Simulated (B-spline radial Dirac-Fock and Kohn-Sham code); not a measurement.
The computed values come from a radial B-spline solver: independent-particle rates on relativistic LDA orbitals of the hole state (multipoles up to L = 3, Coulomb Auger matrix elements, transition energies from Dirac-Fock). Free neutral atoms.

Task: Order these holes by fluorescence yield, smallest first.
A. Re M5 (3d5/2)
B. Au M5 (3d5/2)
C. Zr K (1s)
D. Hs L3 (2p3/2)
E. Zr M5 (3d5/2)

Result: E (0.000262), A (0.0202), B (0.0248), D (0.575), C (0.730).
